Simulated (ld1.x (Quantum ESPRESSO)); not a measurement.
# Building the RRKJ potential for antimony (Sb) (PBE, scalar-relativistic).

```
Element                 : antimony (Sb)
Generator               : ld1.x (Quantum ESPRESSO) 7.5
Type                    : norm-conserving RRKJ (Kleinman–Bylander form)
Functional              : PBE
Relativity              : scalar-relativistic
Frozen core             : [Kr] 4d10
Valence charge          : 5
Reference configuration : 5s2 5p3
Partial waves           : 5s (bound): rc 1.90 bohr; 5d channel at 0.1 Ry: rc 1.60 bohr; 5p (bound): rc 1.80 bohr
Local potential         : the p channel
Core correction         : none
```

Does this generation succeed?

No. ld1.x (Quantum ESPRESSO) 7.5 stopped with "compute_phi: phi has nodes before r_c": the RRKJ expansion in Bessel functions gave a pseudo-wave with a node inside its radius. Before that it printed "This function has    1 nodes for 0 < r <    1.903".

The run behind this lasted 0.55 s of wall time on one thread (processor not recorded).
